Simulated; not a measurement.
Candidate structures and what became of them. [AsH3]+. Multiplicity 2 throughout.

Level of theory: frozen-core CCSD(T)/def2-TZVP, unrestricted as run.

|  | start | first stationary point | final structure | point group | ΔE (kcal/mol) |
|---|---|---|---|---|---|
| A | T-shaped | first-order saddle (D3h; trigonal planar; against the end: another conformation or arrangement) | same bonds, pyramidal, angles summing to 338° | C3v | 0.0 |
| B | pyramidal, angles summing to 284° | minimum | same bonds, pyramidal, angles summing to 338° | C3v | 0.0 |
| C | trigonal planar | first-order saddle (D3h; trigonal planar; against the end: another conformation or arrangement) | same bonds, pyramidal, angles summing to 338° | C3v | 0.0 |

A symmetric start tends to keep its symmetry and may stop on a saddle point; such points were followed down their imaginary modes. ΔE is the electronic energy of the final structure above the lowest one found. Bonds are judged by distance (1.2 times the sum of covalent radii, 1.32 for bridging hydrogen, 1.5 where pieces are held stiffly; atoms across a flat four-ring of two O, N, S or halogen bridges, and doubly bridged s-block atoms, are not joined). These are local relaxations, not a global search.
